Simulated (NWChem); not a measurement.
|  | SMILES | formula | geometry optimised at |
|---|---|---|---|
| A | [PbH][F] | PbHF, singlet | PBE0-D3(BJ)/def2-TZVP |
| B | N[Si](N)(N)Cl | SiN3H6Cl | PBE0/def2-SVP |
| C | [F][Ta]([F])([F])([F])[Cl] | TaClF4 | PBE0/def2-SVP |
| D | [GeH3][GeH3] | Ge2H6 | B3LYP/6-31G* (spherical d) |

Task: Rank by dipole moment, lowest first, as NWChem gives it at PBE/def2-SVP; def2 core potentials past Kr. Flexible species stand in one conformer each, which need not be the lowest.

Result: D (0.00 D), C (1.26 D), B (2.59 D), A (3.15 D)
